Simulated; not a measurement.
The argon ion Ar4+, 14 electrons, occupied as [Ne] 3p2 4p2 (not the ground configuration). Method: scalar-relativistic Kohn-Sham, PBEsol, spin-polarised, spherical densities, finite nucleus; open shells are filled with parallel spins first; Fermi nuclear charge, rms radius 3.4274 fm; computed with a radial shooting solver on a logarithmic mesh with Libxc functionals.

Normalised radial functions P(r) = r R(r), r in bohr:

r           2s up  2s down  2p down
0.007788   0.2918   0.2919   0.0110
0.008852   0.3248   0.3249   0.0140
0.01006    0.3604   0.3606   0.0178
0.01143    0.3987   0.3989   0.0226
0.013      0.4395   0.4396   0.0287
0.01477    0.4822   0.4824   0.0364
0.01679    0.5266   0.5268   0.0461
0.01908    0.5717   0.5719   0.0582
0.02151    0.6137   0.6140   0.0723
0.02445    0.6570   0.6573   0.0908
0.02779    0.6970   0.6972   0.1138
0.03158    0.7313   0.7316   0.1419
0.0359     0.7575   0.7577   0.1763
0.0408     0.7722   0.7725   0.2180
0.04637    0.7721   0.7723   0.2681
0.0527     0.7531   0.7533   0.3277
0.0599     0.7111   0.7113   0.3978
0.06808    0.6422   0.6424   0.4792
0.07737    0.5428   0.5429   0.5723
0.08794    0.4104   0.4105   0.6769
0.09995    0.2439   0.2439   0.7920
0.1136     0.0444   0.0443   0.9157
0.1291    -0.1842  -0.1844   1.0446
0.1467    -0.4346  -0.4349   1.1742
0.1668    -0.6962  -0.6966   1.2982
0.1895    -0.9547  -0.9553   1.4095
0.2154    -1.1936  -1.1943   1.4995
0.2448    -1.3947  -1.3957   1.5598
0.2783    -1.5411  -1.5424   1.5827
0.3163    -1.6189  -1.6206   1.5624
0.3595    -1.6204  -1.6224   1.4963
0.4086    -1.5454  -1.5475   1.3856
0.4643    -1.4022  -1.4039   1.2361
0.5278    -1.2072  -1.2080   1.0578
0.5998    -0.9824  -0.9817   0.8640
0.6817    -0.7522  -0.7498   0.6699
0.7748    -0.5390  -0.5351   0.4901
0.8806    -0.3591  -0.3545   0.3362
1.001     -0.2205  -0.2162   0.2144
1.138     -0.1234  -0.1201   0.1258
1.283     -0.0651  -0.0628   0.0700
1.458     -0.0293  -0.0280   0.0337
1.657     -0.0116  -0.0109   0.0144
1.883     -0.0039  -0.0037   0.0054
2.14      -0.0011  -0.0010   0.0017
2.432     -0.0003  -0.0002   0.0005
2.765     -0.0001  0.0000   0.0001
3.142     0.0000  0.0000   0.0000
3.571     0.0000  0.0000   0.0000
4.059     0.0000  0.0000   0.0000
4.613     0.0000  0.0000   0.0000
5.243     0.0000  0.0000   0.0000
5.959     0.0000  0.0000   0.0000
6.773     0.0000  0.0000   0.0000
7.697     0.0000  0.0000   0.0000
8.748     0.0000  0.0000   0.0000

2s up: eigenvalue -386.97 eV, 1 radial node at r = 0.117 bohr, <r> = 0.413 bohr, 90 % of the charge inside 0.644 bohr. 2s down: eigenvalue -386.00 eV, 1 radial node at r = 0.117 bohr, <r> = 0.412 bohr, 90 % of the charge inside 0.642 bohr. 2p down: eigenvalue -319.58 eV, 0 radial nodes, <r> = 0.373 bohr, 90 % of the charge inside 0.617 bohr.

The run behind this took 0.07 s on one thread (processor not recorded).
